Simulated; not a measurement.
The same ligand exchange along the group B, Al, In.

Computed with an electronic-structure code on PBE0-D4/def2-TZVP structures; ΔE is electronic, products minus reactants. CBS: MP2 limit from def2 TZ/QZ plus the TZ coupled-cluster correction, frozen cores. This one scheme is used for every species. Functionals use def2-TZVPP. def2 core potentials past Kr. For In outer-core shells are correlated without core-valence functions, which leaves a few kJ/mol of doubt a bond. One conformer a species, not always the lowest.

| reaction | B97M-V (eV) | CCSD(T)/CBS(def2) (eV) |
| --- | --- | --- |
| `C=CBCl` + NH₃ → `NBCl` + `C=C` | -1.06 | -1.09 |
| `C=[CH][AlH][Cl]` + NH₃ → `[NH2][AlH][Cl]` + `C=C` | -0.89 | -0.90 |
| `C=[CH][InH][Cl]` + NH₃ → `[NH2][InH][Cl]` + `C=C` | -0.23 | -0.24 |

Largest T1 diagnostic: 0.014, for `[NH2][InH][Cl]`.

Wall-clock times of runs on species here: PBE0-D4/def2-TZVP vibrational analysis (7 runs), 7.5 s to 2.1 min each. They ran on 2 threads of AMD EPYC 7R13 (where recorded). Some shared hosts; development build.
